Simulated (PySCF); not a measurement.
Unrelated species, one level of theory. Level of theory: TDDFT CAM-B3LYP/def2-SVPD, vertical, gas phase, core orbitals frozen in the response in PySCF. Geometries: PBE0-D3(BJ)/def2-SVP; one conformer of each isolated species. Triplets are in the Tamm–Dancoff approximation. Atoms past krypton carry core potentials; spin–orbit coupling is left out.

Task: Rank by computed lowest singlet excitation energy, highest first.
A. `C#CCB(Cl)Cl`
B. `[MgH2]`
C. `Pc1ccccc1`
D. `C[SiH2]n1cccc1F`
E. `Nc1cccnc1`
F. `[PH3]->[Pd+]1234([I])<-[cH]5[cH]->1[cH]->2[cH-]->3[cH]->45`

Result: D (5.95 eV), A (5.48 eV), B (5.35 eV), C (5.17 eV), E (4.78 eV), F (1.76 eV).

| SMILES | S1 (eV) | LUMO (eV) | f (S1) | HOMO (eV) | T1 (eV) | S1 mainly |
| --- | --- | --- | --- | --- | --- | --- |
| C[SiH2]n1cccc1F | 5.95 | 1.09 | 0.001 | -7.40 | – | H→L+1 (48%) |
| C#CCB(Cl)Cl | 5.48 | -0.50 | 0.044 | -9.26 | 4.82 | H→L (88%) |
| [MgH2] | 5.35 | -0.08 | 0.000 | -8.62 | 4.97 | H→L/L+1 (≥94%) |
| Pc1ccccc1 | 5.17 | 0.51 | 0.000 | -7.89 | – | H→L+1 (68%) |
| Nc1cccnc1 | 4.78 | 0.42 | 0.068 | -7.47 | 3.70 | H→L (92%) |
| [PH3]->[Pd+]1234([I])<-[cH]5[cH]->1[cH]->2[cH-]->3[cH]->45 | 1.76 | -1.52 | 0.000 | -6.93 | 1.32 | H→L (92%) |

H and L stand for HOMO and LUMO; a dash means that no computed state gives the value. A slash joins orbitals within 0.01 eV of each other, whose weights are summed (≥ marks a lower bound).

- `C[SiH2]n1cccc1F`: Löwdin shares by element: HOMO carbon 80% or more (atoms not listed hold the other 20%); LUMO silicon 29%, carbon 20% or more, hydrogen 16% or more (atoms not listed hold the other 34%).
- `C#CCB(Cl)Cl`: Löwdin shares by element: HOMO carbon 82%, boron 6%; LUMO boron 43%, chlorine 35%, carbon 10% or more.
- `[MgH2]`: Löwdin shares by element: HOMO hydrogen 60%, magnesium 40%; LUMO (one of a set within 0.03 eV) magnesium 89%, hydrogen 11%.
- `Pc1ccccc1`: Löwdin shares by element: HOMO carbon 38% or more, phosphorus 33% (atoms not listed hold the other 30%); LUMO carbon 60% or more (atoms not listed hold the other 40%).
- `Nc1cccnc1`: Löwdin shares by element: HOMO carbon 45% or more, nitrogen 26% or more (atoms not listed hold the other 29%); LUMO carbon 52% or more, nitrogen 22% or more (atoms not listed hold the other 27%).
- `[PH3]->[Pd+]1234([I])<-[cH]5[cH]->1[cH]->2[cH-]->3[cH]->45`: for S1 the Löwdin share of palladium is 25% in HOMO and 39% in LUMO.

Run times: 6 timed runs behind this (TDDFT CAM-B3LYP/def2-SVPD; inputs of 3 to 16 atoms) took 2.7 s to 18 min of wall time each (median 82 s), on one thread of Arm Neoverse N1 or Intel Xeon at 2.5 GHz (where recorded). Some hosts were shared with other jobs, which can slow a run.
